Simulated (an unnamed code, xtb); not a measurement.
Species: CoO, net charge 0, quartet state. The spin state was set by rule; other spins were not relaxed. SMILES: [O]=[Co]

Atoms: Co1, O2. Bonds: Co1-O2.

Optimised bond lengths (Å) and angles (degrees) at several levels: GFN-FF with xtb; GFN1-xTB with xtb; GFN2-xTB with xtb; B3LYP-D3(BJ)/def2-TZVP with the unnamed code.

| coordinate | GFN-FF | GFN1-xTB | GFN2-xTB | B3LYP-D3(BJ)/def2-TZVP |
|---|---|---|---|---|
| Co1-O2 | 1.589 | 1.548 | 1.541 | 1.623 |
